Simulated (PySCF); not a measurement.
## HOMO energy and vertical ionisation energy

ωB97X-D3(BJ)/ma-def2-SVP single points (PySCF) on relaxed neutral molecules. The ionisation energy is the difference of two SCF energies at the neutral's structure.

| molecule | −ε(HOMO) / eV | vertical ionisation energy / eV |
| --- | --- | --- |
| N-methyldiphenylamine, `CN(c1ccccc1)c1ccccc1` (C13H13N) | 7.66 | 7.22 |
| 2,5-dimethylaniline, `Cc1ccc(C)c(N)c1` (C8H11N) | 7.93 | 7.66 |
| `CCN(CC)P1N(C)CCN1C` (C8H20N3P) | 8.15 | 7.69 |
| `CCN1CCC1` (C5H11N) | 8.62 | 8.37 |
| `CC[C@H](C)NNC` (C5H14N2) | 8.70 | 8.43 |
| 4-aminopyridine, `Nc1ccncc1` (C5H6N2) | 8.92 | 8.75 |
| `C1COCCOCCO1` (C6H12O3) | 9.52 | ? |
| di-tert-butyl ether, `CC(C)(C)OC(C)(C)C` (C8H18O) | 9.66 | 9.23 |
| m-tolunitrile, `Cc1cccc(C#N)c1` (C8H7N) | 9.84 | 9.60 |

Question: Fit a straight line to the complete rows and predict the ionisation energy of `C1COCCOCCO1` (C6H12O3).

Answer: IE = -0.677 + 1.042·(−ε) (8 points, rms 0.10 eV, correlation 0.992). At 9.52 this gives 9.24 eV; the calculation itself gave 9.34 eV, so the fit is off by 0.10.

(`C1COCCOCCO1` (C6H12O3)) Structures, frequencies and single points took 20 min of wall time on 1 thread of Arm Neoverse V1 (shared host), launched as `OMP_NUM_THREADS=1 python redox_run.py task.json out`.
